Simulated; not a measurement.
Geometry optimisation, UKS LDA/cc-pVDZ.

input.yaml

```yaml
crystal:
  periodic: [false, false, false]
  atoms:
    - { symbol: B, position_ang: [0.0, 0.0, 0.0] }
    - { symbol: F, position_ang: [0.0, 0.0, 1.57] }
    - { symbol: "N", position_ang: [1.3423, 0.0, -0.775] }
    - { symbol: H, position_ang: [1.8089, -0.9179, -1.0268] }
    - { symbol: H, position_ang: [1.7937, 0.9179, -1.0532] }
    - { symbol: "N", position_ang: [-1.3423, 0.0, -0.775] }
    - { symbol: H, position_ang: [-2.0112, -0.8164, -0.6764] }
    - { symbol: H, position_ang: [-1.5914, 0.8164, -1.4036] }
    - { symbol: "N", position_ang: [0.0, 0.0, 3.15] }
    - { symbol: H, position_ang: [-0.496, -0.7725, 3.68] }
    - { symbol: H, position_ang: [0.496, 0.7725, 3.68] }
magnetization:
  spin_polarized: true
  initial_magnetization: 1
basis:
  gaussian: { orbitals: cc-pVDZ }
hamiltonian:
  xc: lda
relax:
  f_tol: 0.15
  max_steps: 25
  restrain:
    - { distance: [1, 8], at: 1.28, k: 30.0 }
    - { distance: [0, 1], at: 2.52, k: 30.0 }
```

Launched with:

```bash
$ dft run input.yaml --threads 4 --pin off --max-ram 5120MiB --backend cpu --events-out ev --progress --plain --runs-dir out
```

Where does it end, and by what steps?

It did not converge within its limit. The restraints hold the end off the free minimum. After 24 steps the energy has fallen by 2.116 eV (the restraints' own energy left out); H10 moved furthest, 1.22 Å. Parted: B1–F2.

```json
{"step": "0", "energy less start (eV)": "0.0000", "largest force component (eV/Å)": "7.631", "accepted": "yes"}
{"step": "1", "energy less start (eV)": "-0.0648", "largest force component (eV/Å)": "3.484", "accepted": "yes"}
{"step": "2", "energy less start (eV)": "-0.2483", "largest force component (eV/Å)": "2.873", "accepted": "yes"}
{"step": "3", "energy less start (eV)": "-0.6434", "largest force component (eV/Å)": "3.676", "accepted": "yes"}
{"step": "4", "energy less start (eV)": "-1.4548", "largest force component (eV/Å)": "1.264", "accepted": "yes"}
{"step": "5", "energy less start (eV)": "-1.7234", "largest force component (eV/Å)": "1.919", "accepted": "yes"}
{"step": "6", "energy less start (eV)": "-1.6864", "largest force component (eV/Å)": "4.800", "accepted": "yes"}
{"step": "7", "energy less start (eV)": "-1.8859", "largest force component (eV/Å)": "2.010", "accepted": "yes"}
{"step": "8", "energy less start (eV)": "-1.9194", "largest force component (eV/Å)": "1.968", "accepted": "yes"}
{"step": "9", "energy less start (eV)": "-1.9234", "largest force component (eV/Å)": "1.920", "accepted": "yes"}
{"step": "10", "energy less start (eV)": "-1.9222", "largest force component (eV/Å)": "2.040", "accepted": "yes"}
{"step": "11", "energy less start (eV)": "-1.9418", "largest force component (eV/Å)": "1.999", "accepted": "yes"}
{"step": "12", "energy less start (eV)": "-1.9388", "largest force component (eV/Å)": "2.107", "accepted": "yes"}
{"step": "13", "energy less start (eV)": "-1.9404", "largest force component (eV/Å)": "2.104", "accepted": "yes"}
{"step": "14", "energy less start (eV)": "-1.9711", "largest force component (eV/Å)": "1.813", "accepted": "yes"}
{"step": "15", "energy less start (eV)": "-1.9636", "largest force component (eV/Å)": "1.958", "accepted": "yes"}
{"step": "16", "energy less start (eV)": "-1.9685", "largest force component (eV/Å)": "2.038", "accepted": "yes"}
{"step": "17", "energy less start (eV)": "-1.9700", "largest force component (eV/Å)": "2.075", "accepted": "yes"}
{"step": "18", "energy less start (eV)": "-2.0272", "largest force component (eV/Å)": "1.239", "accepted": "no"}
{"step": "19", "energy less start (eV)": "-1.9963", "largest force component (eV/Å)": "1.829", "accepted": "yes"}
{"step": "20", "energy less start (eV)": "-2.0035", "largest force component (eV/Å)": "1.851", "accepted": "yes"}
{"step": "21", "energy less start (eV)": "-2.0284", "largest force component (eV/Å)": "1.660", "accepted": "yes"}
{"step": "22", "energy less start (eV)": "-2.0597", "largest force component (eV/Å)": "1.370", "accepted": "yes"}
{"step": "23", "energy less start (eV)": "-2.0847", "largest force component (eV/Å)": "1.359", "accepted": "yes"}
{"step": "24", "energy less start (eV)": "-2.1163", "largest force component (eV/Å)": "1.292", "accepted": "yes"}
```

```xyz
11
Properties=species:S:1:pos:R:3
B 0.141 -0.401 -0.065
F -0.944 0.562 2.005
N 1.341 0.021 -0.649
H 2.251 -0.375 -0.414
H 1.370 0.674 -1.447
N -1.155 -0.156 -0.532
H -1.929 -0.146 0.139
H -1.333 0.429 -1.364
N -0.316 -0.073 3.030
H -0.014 -0.986 2.575
H 0.588 0.450 3.091
```

Run time: 32 s on 4 threads of Intel(R) Xeon(R) Platinum 8259CL CPU @ 2.50GHz (Skylake/Cascade Lake), on a shared host, peak memory 0.2 GiB.
